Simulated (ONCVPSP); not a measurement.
Mg: ONCV pseudisation with PBE, scalar-relativistic reference atom.

Input for ONCVPSP 4.0.1:

```
# ATOM AND REFERENCE CONFIGURATION
# atsym  z   nc   nv     iexc    psfile
  Mg 12.00    3    1        4      upf
#
#   n    l    f
    1    0    2.00
    2    0    2.00
    2    1    6.00
    3    0    2.00
#
# PSEUDOPOTENTIAL AND OPTIMIZATION
# lmax
    2
#
#   l,   rc,      ep,       ncon, nbas, qcut
    0    2.20    0.00    4    7    2.40
    1    2.30    0.43    3    7    3.00
    2    1.85    0.21    4    7    5.90
#
# LOCAL POTENTIAL
# lloc, lpopt,  rc(5),   dvloc0
    4    5    1.75    6.00
#
# VANDERBILT-KLEINMAN-BYLANDER PROJECTORs
# l, nproj, debl
    0    2    1.50
    1    2    2.10
    2    3    3.90
#
# MODEL CORE CHARGE
# icmod, fcfact, rcfact
    3    5.50    1.80
#
# LOG DERIVATIVE ANALYSIS
# epsh1, epsh2, depsh
   -2.00    5.00    0.02
#
# OUTPUT GRID
# rlmax, drl
    6.00    0.01
#
# TEST CONFIGURATIONS
# ncnf
    4
# nvcnf
#   n    l    f
    1
    3    0    1.00
#
    1
    3    0    1.50
#
    2
    3    0    1.00
    3    1    1.00
#
    2
    3    0    0.00
    3    1    1.00
#
```

Command:

```bash
oncvpsp.x < Mg.dat > Mg.out
```

The program printed (shortened: citation, most of the input echo, consistency checks and plot data are left out):

```
ONCVPSP  (Optimized Norm-Conservinng Vanderbilt PSeudopotential)
scalar-relativistic version 4.0.1

#   n    l    f        energy (Ha)
    1    0    2.00    -4.6291303E+01
    2    0    2.00    -2.9342667E+00
    2    1    6.00    -1.7130252E+00
    3    0    2.00    -1.7292380E-01

Reference configufation results
  iterations    25
  all-electron total energy (Ha)   -2.00279817D+02

Begin loop to  construct optimized pseudo wave functions
and semi-local pseudopoentials for all angular momenta

   Wellstate for l =  0  n =  5
     eigenvalue =   1.3271
     asymptotic potential =   1.8271
     half-point radius =  5.1346

Calculating optimized projector #   1

 for l=   0

    Fraction of norm inside rc  0.236672
    Optimizing pswf for qcut=   2.40 a_B^-1,  ecut=   2.87 Ha
    Residual kinetic energy error=  2.61D-03 Ha

    Energy error per electron        Cutoff
         Ha          eV             Ha
         0.01000     0.27211        1.73
         0.00100     0.02721        4.14
         0.00010     0.00272       19.28
         0.00001     0.00027       24.58

Calculating optimized projector #   2

 for l=   0

    Fraction of norm inside rc  0.141384
    Optimizing pswf for qcut=   2.40 a_B^-1,  ecut=   2.87 Ha
    Residual kinetic energy error=  5.78D-02 Ha

    Energy error per electron        Cutoff
         Ha          eV             Ha
         0.01000     0.27211        4.01
         0.00100     0.02721       10.42
         0.00010     0.00272       22.27
         0.00001     0.00027       36.09

   Wellstate for l =  1  n =  4
     eigenvalue =   0.4300
     asymptotic potential =   0.9300
     half-point radius =  6.5317

   Wellstate for l =  1  n =  5
     eigenvalue =   2.5300
     asymptotic potential =   3.0300
     half-point radius =  3.9241

Calculating optimized projector #   1

 for l=   1

    Fraction of norm inside rc  0.192949
    Optimizing pswf for qcut=   2.99 a_B^-1,  ecut=   4.47 Ha
    Residual kinetic energy error=  9.94D-05 Ha

    Energy error per electron        Cutoff
         Ha          eV             Ha
         0.01000     0.27211        1.31
         0.00100     0.02721        1.84
         0.00010     0.00272        4.47
         0.00001     0.00027       18.90

Calculating optimized projector #   2

 for l=   1

    Fraction of norm inside rc  0.185226
    Optimizing pswf for qcut=   2.99 a_B^-1,  ecut=   4.47 Ha
    Residual kinetic energy error=  1.84D-02 Ha

    Energy error per electron        Cutoff
         Ha          eV             Ha
         0.01000     0.27211        5.90
         0.00100     0.02721       11.26
         0.00010     0.00272       33.55
         0.00001     0.00027       41.69

   Wellstate for l =  2  n =  3
     eigenvalue =   0.2100
     asymptotic potential =   0.7100
     half-point radius =  6.6634

   Wellstate for l =  2  n =  5
     eigenvalue =   4.1100
     asymptotic potential =   4.6100
     half-point radius =  3.0734

   Wellstate for l =  2  n =  7
     eigenvalue =   8.0100
     asymptotic potential =   8.5100
     half-point radius =  3.3857

Calculating optimized projector #   1

 for l=   2

    Fraction of norm inside rc  0.038160
    Optimizing pswf for qcut=   5.90 a_B^-1,  ecut=  17.43 Ha
    Residual kinetic energy error=  2.37D-06 Ha

    Energy error per electron        Cutoff
         Ha          eV             Ha
         0.01000     0.27211        2.24
         0.00100     0.02721        7.07
         0.00010     0.00272       11.71
         0.00001     0.00027       15.34

Calculating optimized projector #   2

 for l=   2

    Fraction of norm inside rc  0.189914
    Optimizing pswf for qcut=   5.90 a_B^-1,  ecut=  17.43 Ha
    Residual kinetic energy error=  9.13D-03 Ha

    Energy error per electron        Cutoff
         Ha          eV             Ha
         0.01000     0.27211       17.11
         0.00100     0.02721       34.80
         0.00010     0.00272       63.47
         0.00001     0.00027       72.18

Calculating optimized projector #   3

 for l=   2

    Fraction of norm inside rc  0.121953
    Optimizing pswf for qcut=   5.90 a_B^-1,  ecut=  17.43 Ha
    Residual kinetic energy error=  4.53D-02 Ha

    Energy error per electron        Cutoff
         Ha          eV             Ha
         0.01000     0.27211       22.18
         0.00100     0.02721       37.20
         0.00010     0.00272       62.15
         0.00001     0.00027       73.63

Construct Vanderbilt / Kleinmman-Bylander projectors

B matrix Hermiticity error, ll=   0
   1   2   -3.5862E-05

  Orthonormal projector coefficients -2.3765E+00  9.7469E-01

B matrix Hermiticity error, ll=   1
   1   2    5.5119E-05

  Orthonormal projector coefficients -2.9692E+00  8.5447E-01

B matrix Hermiticity error, ll=   2
   1   2   -2.1869E-05
   1   3    4.5601E-05
   2   3   -1.5117E-04

  Orthonormal projector coefficients -8.7880E+00 -5.5750E+00 -1.5741E+00

Model core correction analysis
  based on d2Exc/dn_idn_j

d2excae - all-electron derivatives

   -3.726933D-02

d2excps - pseudofunction derivatives with no core correction

   -4.044195D-02

rms 2nd derivative error    3.172614E-03

rmatch, rhocmatch    1.6928    0.1559

Teter function model core charge with specified parameters

d2excps - pseudofunction derivatives with core correction

   -3.013968D-02

rms 2nd derivative error    7.129655E-03

Pseudoatom total energy   -0.864125

Diagnostic tests using Vanderbilt-Kleinman-Bylander pseudopotentials
  1 or more projectors used as specified by nproj input data

   l    rcore       rmatch      e in        delta e   norm test  slope test

   0   2.2025091   2.2693820  -0.1729238  -0.0000002   1.0000097   1.0000044
   0   2.2025091   2.2693820   1.3270762   0.0000002   1.0001011   1.0001011

   1   2.3104765   2.3806276   0.4300000   0.0000229   1.0000482   1.0000482
   1   2.3104765   2.3806276   2.5300000   0.0000339   1.0000694   1.0000694

   2   1.8517240   1.9079464   0.2100000   0.0000039   1.0000335   1.0000335
   2   1.8517240   1.9079464   4.1100000   0.0000523   1.0000939   1.0000939
   2   1.8517240   1.9079464   8.0100000   0.0000054   1.0003824   1.0003824

 Testing for bound ghosts
   n   l    E NL Schr. Eq   E Basis Diag.   E Cutoff

   1   0       -0.172924       -0.162793     38.35

   2   1       -0.049225       -0.018581     41.55

 Testing for highly-localized positive-energy ghosts
       l    <radius>/rc     E Basis Diag.   E Cutoff

Test configuration 0

   n   l     f        eae           eps        diff
   1   0  2.0000  -46.29130288
   2   0  2.0000   -2.93426666
   2   1  6.0000   -1.71302518
   3   0  2.0000   -0.17292380   -0.17292401   -2.16D-07

    Total energies and differences
      AE_ref= -2.00279817D+02  AE_tst= -2.00279817D+02  dif=  0.00D+00
      PS_ref= -8.64125394D-01  PS_tst= -8.64125394D-01  dif=  6.66D-16
      PSP excitation error= -6.66D-16

Test configuration 1

   n   l     f        eae           eps        diff
   1   0  2.0000  -46.63013699
   2   0  2.0000   -3.26756754
   2   1  6.0000   -2.04605563
   3   0  1.0000   -0.41813532   -0.42593684   -7.80D-03

    Total energies and differences
      AE_ref= -2.00279817D+02  AE_tst= -1.99987287D+02  dif=  2.93D-01
      PS_ref= -8.64125394D-01  PS_tst= -5.68661044D-01  dif=  2.95D-01
      PSP excitation error= -2.93D-03

Test configuration 2

   n   l     f        eae           eps        diff
   1   0  2.0000  -46.45005748
   2   0  2.0000   -3.09087706
   2   1  6.0000   -1.86953323
   3   0  1.5000   -0.29104377   -0.29348201   -2.44D-03

    Total energies and differences
      AE_ref= -2.00279817D+02  AE_tst= -2.00164272D+02  dif=  1.16D-01
      PS_ref= -8.64125394D-01  PS_tst= -7.48068468D-01  dif=  1.16D-01
      PSP excitation error= -5.13D-04

Test configuration 3

   n   l     f        eae           eps        diff
   1   0  2.0000  -46.36912626
   2   0  2.0000   -3.01051320
   2   1  6.0000   -1.78881336
   3   0  1.0000   -0.20841368   -0.20961316   -1.20D-03
   3   1  1.0000   -0.07609841   -0.07615601   -5.76D-05

    Total energies and differences
      AE_ref= -2.00279817D+02  AE_tst= -2.00151513D+02  dif=  1.28D-01
      PS_ref= -8.64125394D-01  PS_tst= -7.35451479D-01  dif=  1.29D-01
      PSP excitation error= -3.70D-04

Test configuration 4

psatom: WARNING lschvkbb convergence error n,l,iter=   2   1   2
ea(ii),et,emin,emax -4.736088E-01 -5.209697E-01 -5.209697E-01 -5.209697E-01
run_config: WARNING for fully non-local PS atom, stg. 2
 WARNING no output for configuration 5
```

The run took about 2.9 s on one core of a shared server CPU.
